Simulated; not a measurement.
Results at the PBE0-D4/def2-TZVP geometry: LUMO energy (PBE0/def2-TZVPP) -2.81 eV; LUMO energy (ωB97M-V/def2-TZVPP) -0.70 eV; HOMO energy (PBE/def2-TZVPP) -6.73 eV.

Which molecule gave them?
A. `C[C@@]12[C@H]3[C@H]4[C@H]5[C@@H]1[Ti]45321678([CH3])([F])[C@@H]2[C@H]1[C@H]6[C@@]7(C)[C@@H]28`
B. `C[C@@]12[C@H]3[C@H]4[C@H]5[C@@H]1[WH-3]4532([C]#[O+])([C]#[O+])[C]#[O+]`
C. `[CH3][Zr]1234([F])([F])[C@@H]5[C@H]1[C@H]2[C@@]3([SiH3])[C@@H]54`
D. `[F][Ti]1234([Cl])([Cl])[C@H]5[C@@H]1[C@@H]2[C@@H]3[C@H]54`

D. The others give `C[C@@]12[C@H]3[C@H]4[C@H]5[C@@H]1[WH-3]4532([C]#[O+])([C]#[O+])[C]#[O+]`: -1.00, 0.99, -5.42; `[CH3][Zr]1234([F])([F])[C@@H]5[C@H]1[C@H]2[C@@]3([SiH3])[C@@H]54`: -1.27, 0.80, -6.41; `C[C@@]12[C@H]3[C@H]4[C@H]5[C@@H]1[Ti]45321678([CH3])([F])[C@@H]2[C@H]1[C@H]6[C@@]7(C)[C@@H]28`: -1.31, 0.86, -5.43.

Wall-clock time of a run on species here: PBE0-D4/def2-TZVP vibrational analysis, 4.4 min. It ran on one NVIDIA H100 GPU, with 2 threads of AMD EPYC 7R13. Shared host and GPU; development build.
